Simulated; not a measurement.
Reaction (formal exchange of groups at the Si–S bond): `C[SiH2][S][Zn][F]` + `C/N=C\F` → `C[SiH2]/N=C/F` + `C[S][Zn][F]`

Program: an electronic-structure code. Geometries: PBE0-D4/def2-TZVP. ΔE: electronic, gas phase. CBS: MP2 limit from def2 TZ/QZ plus the TZ coupled-cluster correction, frozen cores. Double bonds are as drawn, so ΔE can hold a change between cis and trans. DFT in def2-TZVPP. B3LYP here is the variant with VWN-RPA as its local correlation; programs differ in this. Scalar relativity is left out up to krypton. Each species was taken in one conformer, which may not be the lowest.

```tsv
level	ΔE (kJ/mol)	difference from CCSD(T)/CBS
LDA (SPW92)	25.0	5.1
revPBE-D4	22.0	2.1
BLYP-D4	14.2	-5.7
r2SCAN-D4	20.4	0.5
B3LYP-D4	15.8	-4.1
r2SCAN0-D4	21.0	1.1
revPBE	18.7	-1.2
BHLYP	12.8	-7.1
CAM-B3LYP	12.3	-7.6
LC-ωPBE	19.6	-0.3
RPA@PBE/def2-TZVPP	18.8	-1.1
HF/def2-SVP	31.4	11.5
HF/def2-TZVPP	11.4	-8.5
SCS-MP2/def2-TZVPP	16.7	-3.2
MP2/CBS(def2)	17.9	-2.0
CCSD/CBS(def2)	18.3	-1.6
CCSD(T)/CBS	19.9	0
```

Largest T1 diagnostic among the species: 0.015.

The D4 term adds +3.7 kJ/mol with B3LYP and +2.0 kJ/mol with PBE0; it sums over pairs of atoms, weighted by their polarisabilities, and B3LYP, whose exchange is more repulsive, gets the larger term. At CCSD(T), def2-SVP lies +19.1 kJ/mol from the extrapolated value and def2-TZVPP +0.6 kJ/mol. In def2-TZVPP, CCSD(T) changes the Hartree–Fock value by +9.1 kJ/mol (the triples alone add +1.5 kJ/mol) and MP2 by +7.1 kJ/mol.

CCSD(T)/CBS has its own doubt, a few kJ/mol, so smaller differences from it don't rank the levels.

Wall times of runs on species here (7 to 11 atoms): BLYP-D4/def2-TZVPP single point (4 runs), 1.3 to 2.6 s each; PBE0-D4/def2-TZVPP single point (4 runs), 2.2 to 4.8 s each; r2SCAN-D4/def2-TZVPP single point (4 runs), 3 to 6 s each; PBE0-D4/def2-TZVP vibrational analysis (4 runs), 71 s to 3.2 min each. They ran on 2 to 4 threads of various Arm Neoverse and Intel Xeon processors. The hosts were shared, and the program was a development build.
